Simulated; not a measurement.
The gradient vanishes at this geometry of hexafluoroethane.

```xyz
8

F     -2.0541     0.0000     0.0000
C     -0.7649     0.0000     0.0000
F     -0.6729     1.0722     1.0722
F     -0.6729    -1.0722    -1.0722
C      0.7649     0.0000     0.0000
F      2.0541     0.0000     0.0000
F      0.6729    -1.0722     1.0722
F      0.6729     1.0722    -1.0722
```
Charge 0, spin multiplicity 1.

Question: Is this stationary point a minimum or a saddle point for PBE0-D3(BJ)/def2-TZVP, restricted? Give the evidence from the Hessian.

Answer: Saddle of order 4, 630i, 630i, 258i, 258i cm⁻¹. Modes (cm⁻¹): 630i, 630i, 258i, 258i, 207, 216, 346, 346, 382, 586, 597, 685 (the lowest ones). The lowest imaginary mode moves mainly C2, C5. Stepping along it and relaxing lowers the energy by 974.2 kJ/mol: it is the intended molecule with like atoms exchanged (that point against this one: C–F 1.33 against 1.29/1.52 Å; sorted bond angles differing by up to 70°), and the point group is then D3d (minimum). The finite-difference Hessian keeps the D3 coordination weights fixed.
